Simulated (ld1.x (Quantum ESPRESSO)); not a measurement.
## Pseudopotential generation for zinc: ultrasoft, PBE, fully relativistic.

* Element: Zn (Z = 30)
* Generator: ld1.x (Quantum ESPRESSO) 7.5
* Type: ultrasoft
* Functional: PBE
* Relativity: fully relativistic
* Frozen core: [Ne]
* Valence charge: 20
* Reference configuration: 3s2 3p6 3d10 4s1 4p0 (charge +1)
* Partial waves: 3s (bound): rcut 0.90, rcutus 1.20 bohr; 4s (bound): rcut 0.90, rcutus 1.20 bohr; 3p (bound): rcut 1.10, rcutus 1.50 bohr; 4p (bound, empty): rcut 1.10, rcutus 1.50 bohr; 3d (bound): rcut 1.05, rcutus 1.20 bohr; 3d channel at -0.9 Ry: rcut 1.05, rcutus 1.20 bohr
* Local potential: all-electron potential smoothed inside 1.50 bohr (lloc = -2)
* Core correction: none
* Augmentation charge: built from norm-conserving waves at rcut, not smoothed further

Open shells are filled in proportion to 2j + 1 (rel_dist='average').

All-electron outer shells of the reference configuration (PBE, scalar-relativistic, ld1.x):

```csv
shell,level (eV),outermost node (bohr),outermost maximum (bohr)
2p,-1013.55,–,0.15
3s,-138.90,0.28,0.59
3p,-93.08,0.25,0.59
3d,-19.76,–,0.57
4s,-14.00,0.84,1.99
4p,-7.78,0.91,2.55
```

Q: Is a potential produced?

A: No. ld1.x (Quantum ESPRESSO) 7.5 stopped with "run_pseudo: Errors in PS-KS equation": the pseudo-atom solver did not find the valence states with the expected number of nodes, which is the usual sign of a ghost state. Before that it printed "Warning: n=2, l=1 expected 0 nodes, found 1".

Cost: the run behind this lasted 1.8 s of wall time on one thread (processor not recorded).
